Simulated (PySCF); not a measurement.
## ThO2: from a saddle point downhill

PySCF 2.14.0, RKS BP86, Th Stuttgart RSC 1997 with ECP60, O def2-SVP; non-relativistic Hamiltonian with scalar-relativistic core potentials where named; density fitting; no spin-orbit coupling. Relaxed within the symmetry of its start, the geometry (D∞h) is

```xyz
3

Th    0.0000    0.0000    0.0000
O     0.0000    0.0000    1.9055
O     0.0000    0.0000   -1.9055
```

and its lowest harmonic modes are -128, -128, 757, 769 cm⁻¹ (negative: unstable). It was moved along the lowest mode and relaxed again, within the group C2v that the move left.

Question: Where does it end, and how much lower?

Answer: In C2v, 0.373 eV lower, after 9 steps:
```xyz
3

Th    0.0550    0.5047    0.0000
O    -0.0527   -0.4838    1.6277
O    -0.0527   -0.4838   -1.6277
```

Question: How do the contacts change?

Answer: 
```tsv
contact	saddle (Å)	end (Å)
Th1–O2 (O)	1.905	1.907
Th1–O3 (O)	1.905	1.907
```


No frequency check is given for the end, and other unstable modes may remain.

State: singlet.

Timing: 4 timed runs behind this (inputs of 3 atoms) took 17 to 48 s of wall time each, on 2 threads of AMD EPYC 9R14 (Zen 4). The hosts were shared, so the times are rough.
